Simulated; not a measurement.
The samarium ion Sm2+, configuration [Xe] 4f6.

Calculated with a radial shooting solver on a logarithmic mesh with Libxc functionals: Dirac Kohn-Sham, BLYP, spin-unpolarised, spherical densities, finite nucleus; open shells are shared between the two j in proportion to 2j + 1; Fermi nuclear charge, rms radius 5.0819 fm.

Energy parts (eV):
| part | energy |
|---|---|
| total | -283923.30 |
| kinetic | 307828.34 |
| electron-nucleus | -694840.82 |
| Hartree | 109534.84 |
| exchange-correlation | -6445.66 |

Orbitals (lengths in bohr, moments of r in powers of bohr; <r^-3> diverges for s and p1/2; r(max) is where P^2 peaks; r(90%) holds 90 % of the orbital's charge):
| orbital | occ. | eigenvalue (eV) | r(90%) | r(max) | <r^-3> | <1/r> |
|---|---|---|---|---|---|---|
| 1s1/2 | 2 | -46645.19 | 0.0411 | 0.01449 | - | 68.81 |
| 2s1/2 | 2 | -7629.917 | 0.150 | 0.08231 | - | 16.35 |
| 2p1/2 | 2 | -7233.728 | 0.133 | 0.06236 | - | 16.34 |
| 2p3/2 | 4 | -6630.650 | 0.142 | 0.06799 | 8891 | 14.56 |
| 3s1/2 | 2 | -1681.608 | 0.374 | 0.2339 | - | 5.944 |
| 3p1/2 | 2 | -1510.955 | 0.367 | 0.2209 | - | 5.859 |
| 3p3/2 | 4 | -1388.860 | 0.385 | 0.2329 | 1856 | 5.412 |
| 3d3/2 | 4 | -1092.572 | 0.357 | 0.1857 | 309.6 | 5.286 |
| 3d5/2 | 6 | -1066.049 | 0.362 | 0.1891 | 277.4 | 5.174 |
| 4s1/2 | 2 | -344.4486 | 0.832 | 0.5397 | - | 2.477 |
| 4p1/2 | 2 | -279.0208 | 0.864 | 0.5454 | - | 2.371 |
| 4p3/2 | 4 | -252.1909 | 0.906 | 0.5711 | 408.6 | 2.220 |
| 4d3/2 | 4 | -144.4889 | 1.00 | 0.5827 | 57.28 | 1.999 |
| 4d5/2 | 6 | -139.6985 | 1.02 | 0.5911 | 50.66 | 1.962 |
| 5s1/2 | 2 | -56.4071 | 2.03 | 1.260 | - | 0.9449 |
| 5p1/2 | 2 | -38.8527 | 2.33 | 1.380 | - | 0.8294 |
| 5p3/2 | 4 | -35.2784 | 2.47 | 1.456 | 53.67 | 0.7761 |
| 4f5/2 | 2.57143 | -15.8715 | 1.74 | 0.6107 | 6.317 | 1.373 |
| 4f7/2 | 3.42857 | -15.3267 | 1.77 | 0.6159 | 6.083 | 1.355 |

The highest occupied level is 4f7/2 at -15.327 eV. The electron density at the nucleus is 5.333e+05 e/bohr^3.

Time and hardware: the run behind this took 0.16 s on one thread (processor not recorded).
